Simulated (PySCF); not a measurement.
PySCF was given this input:
```python
from pyscf import gto, scf, dft, solvent

mol = gto.Mole()
mol.atom = '''
    O    -0.000000   -0.000000   -1.491084
    Si    0.000000    0.000000    0.000000
    O     0.000000    0.000000    1.491084
'''
mol.basis = 'def2-svp'
mol.charge = 0
mol.spin = 0
mol.verbose = 4
mol.build()

mf = dft.RKS(mol)
mf.xc = 'm062x'
mf = mf.PCM()
mf.with_solvent.method = 'SS(V)PE'
mf.with_solvent.eps = 46.826
mf.kernel()
```

### Question
Estimate the Mulliken (on the basis functions themselves) charges in atom order that M062X/def2-SVP, SS(V)PE(dimethylsulfoxide) (PySCF) returns for this input.

### Answer
O1 -0.46, Si2 0.91, O3 -0.46

### Question
Give the nuclear repulsion energy at the level M062X/def2-SVP, SS(V)PE(dimethylsulfoxide).

### Answer
90.8529 Eh
